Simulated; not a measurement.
A nucleus of charge 84.75 with 84 electrons, 84 electrons, occupied as [Hg] 6p4. All-electron calculation, Dirac Kohn-Sham, BLYP, spin-unpolarised, spherical densities, point nucleus; open shells fill j = l - 1/2 first. Program: a radial shooting solver on a logarithmic mesh with Libxc functionals.

Radial electron density D(r) = 4 pi r^2 rho(r):

| r (bohr) | D(r) (e/bohr) |
|---|---|
| 0.002337 | 45.71 |
| 0.003168 | 63.96 |
| 0.004293 | 85.18 |
| 0.005819 | 106.2 |
| 0.007886 | 121.8 |
| 0.01069 | 126.2 |
| 0.01448 | 119.2 |
| 0.01963 | 111.5 |
| 0.02682 | 120.7 |
| 0.03635 | 147.4 |
| 0.04926 | 160.3 |
| 0.06676 | 139.7 |
| 0.09048 | 129.3 |
| 0.1226 | 151.1 |
| 0.1662 | 131.4 |
| 0.2252 | 89.71 |
| 0.3077 | 102.6 |
| 0.417 | 86.56 |
| 0.5651 | 42.99 |
| 0.7659 | 29.48 |
| 1.038 | 20.55 |
| 1.407 | 10.04 |
| 1.907 | 5.098 |
| 2.584 | 2.522 |
| 3.53 | 0.8031 |
| 4.784 | 0.1420 |
| 6.484 | 0.01090 |
| 8.787 | 0.0002771 |

D(r) has 4 maxima, at r = 0.0102, 0.0473, 0.131, 0.333 bohr, and minima at 0.0203, 0.0842, 0.238 bohr, inside which lie 2.04, 11.04, 30.16 electrons.

Run time: the calculation behind this needed 0.18 s on one thread (processor not recorded).
